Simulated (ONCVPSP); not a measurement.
## Pseudopotential generation for francium (Fr): ONCV, PBE, scalar-relativistic.

francium, optimised norm-conserving Vanderbilt (ONCV), made with ONCVPSP 4.0.1 (PBE, scalar-relativistic). Core [Xe] 4f14 5d10, reference 6s2 6p6 6d1. Waves: 6s: rc 2.90 bohr, ncon 4, nbas 9, qcut 3.2 1/bohr, 2 projectors, debl 3.6 Ha; 6p: rc 3.45 bohr, ncon 3, nbas 7, qcut 5 1/bohr, 1 projector; 6d: rc 4.00 bohr, ncon 3, nbas 6, qcut 2.7 1/bohr, 2 projectors, debl 1.4 Ha; f scattering state at 0.1 Ha: rc 3.95 bohr, ncon 4, nbas 8, qcut 3.2 1/bohr, 2 projectors, debl 0.8 Ha. Local part: polynomial inside 1.95 bohr (lpopt 5, dvloc0 2 Ha). Core correction: polynomial model core, fcfact 0.25.

All-electron outer shells of the reference configuration (PBE, scalar-relativistic, ld1.x):

| shell | level (eV) | outermost node (bohr) | outermost maximum (bohr) |
| --- | --- | --- | --- |
| 6s | -29.06 | 0.88 | 1.58 |
| 6p | -12.81 | 1.01 | 1.93 |
| 6d | -0.61 | 1.29 | 4.14 |

(1) Estimate the cutoffs (Ha) at which the residual kinetic energy of the hardest occupied pseudo-wave falls to 1 and 0.1 mHa per electron.

(2) Does the potential have ghost states?

(3) Which valence shell sets the plane-wave cutoff?

Results:

(1) 4.8 Ha and 7.3 Ha. The cutoffs count occupied waves only; projector 2 of the s channel, the hardest unoccupied one, needs 32 Ha at the loose tolerance.

(2) No bound ghost flagged; no localised positive-energy state flagged.

(3) 6p: 5 Ha for 1 mHa per electron, against 3 Ha for 6s.

Its largest configuration-test error is +92 meV (6s2 6p6 6d0 7s1). 1 of 4 tests not solved or not reliable.

Time and hardware: the ONCVPSP run behind this needed 6.2 s on one thread (processor not recorded).
